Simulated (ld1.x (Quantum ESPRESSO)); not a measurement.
# How hard is this V (Z = 23) TM potential?

- Element: V
- Generator: ld1.x (Quantum ESPRESSO) 7.5
- Type: norm-conserving Troullier–Martins (Kleinman–Bylander form)
- Functional: LDA (PZ)
- Relativity: scalar-relativistic
- Frozen core: [Ar]
- Valence charge: 5
- Reference configuration: 3d3 4s0 4p0 (charge +2)
- Partial waves: 4s (bound, empty): rc 1.80 bohr; 4p (bound, empty): rc 2.70 bohr; 3d (bound): rc 1.55 bohr
- Local potential: the d channel
- Core correction: none

The pseudo-atom Hamiltonian at the reference potential is diagonalised in spherical Bessel functions j_l(qr) that vanish at 20 bohr, with q² up to the cutoff. All-electron valence levels (Ry): 4s -1.3149, 4p -0.9510, 3d -1.5865.

How do the lowest levels (Ry) of each channel move with the cutoff, and are there ghosts?

```csv
cutoff (Ry),s #1,s #2,s #3,p #1,p #2,d #1,f #1,f #2,Σ f·Δε (mRy)
8,-1.6982,-0.6123,-0.3117,-0.9506,-0.4030,-0.7358,-0.2774,-0.1574,2552.1
18,-6.3530,-1.2981,-0.5065,-2.4401,-0.9510,-0.8707,-0.2777,-0.1577,2147.2
35,-8.4509,-1.3135,-0.5087,-5.4543,-0.9510,-1.1886,-0.2778,-0.1578,1193.5
50,-8.8104,-1.3140,-0.5103,-6.1858,-0.9510,-1.4709,-0.2778,-0.1578,346.7
80,-8.9222,-1.3146,-0.5104,-6.4209,-0.9510,-1.5824,-0.2778,-0.1578,12.1
120,-8.9272,-1.3149,-0.5105,-6.4242,-0.9510,-1.5863,-0.2778,-0.1578,0.4
400,-8.9278,-1.3149,-0.5106,-6.4250,-0.9510,-1.5865,-0.2778,-0.1578,0.0
```

Result: ghost states, extra bound levels that the all-electron valence spectrum of the same l lacks: s at -121.5 eV, p at -87.4 eV (a true bound ghost makes a file unfit for plane-wave use); 10 mRy is reached at 90 Ry and 1 mRy at 100 Ry.

Run time: the calculation behind this took 4.7 s of wall time on one thread (processor not recorded).
